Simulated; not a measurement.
Reactions of CH6AlFO2Si (`C[O][Al]([F])[O][SiH3]`).

Computed with an electronic-structure code on PBE0-D4/def2-TZVP structures; ΔE is electronic, products minus reactants. CBS: MP2 limit from def2 TZ/QZ plus the TZ coupled-cluster correction, frozen cores. This one scheme is used for every species. DFT in def2-TZVPP. B3LYP here is the variant with VWN-RPA as its local correlation; programs differ in this. No spin–orbit coupling; open shells (•) take unrestricted orbitals. One conformer a species, not always the lowest.

```csv
reaction,PBE0-D4 (kJ/mol),B3LYP-D4 (kJ/mol),ωB97X-V (kJ/mol)
`C[O][Al]([F])[O][SiH3]` + H₂S → `[F][Al]([SH])[O][SiH3]` + CH₃OH,9,21,17
`C[O][Al]([F])[O][SiH3]` + `OB(F)F` → `COB(F)F` + `[OH][Al]([F])[O][SiH3]`,-6,-6,-7
`C[O][Al]([F])[O][SiH3]` + H₂ → `[F][AlH][O][SiH3]` + CH₃OH,98,107,101
`C[O][Al]([F])[O][SiH3]` + `COCN` → `COC(N)[SiH3]` + `C[O][Al]([OH])[F]`,129,137,136
`C[O][Al]([F])[O][SiH3]` + H–F → `C[O][Al]([F])[F]` + `O[SiH3]`,-21,-21,-23
`C[O][Al]([F])[O][SiH3]` → `[F][Al][O][SiH3]`• + `C[O]`•,461,466,484
```

(1) Give the CCSD(T)/CBS values in the same order. (Estimate.)

Largest T1 diagnostic: 0.019, for `C[O]`•.

Answers

(1) The program gave: 16, -8, 106, 137, -20, 502 kJ/mol.

Wall times of runs on species here: PBE0-D4/def2-TZVP vibrational analysis (14 runs), 0.15 s to 4 min each. They ran on 2 to 4 threads of various AMD EPYC, Arm Neoverse and Intel Xeon processors (where recorded). Some shared hosts; development build.
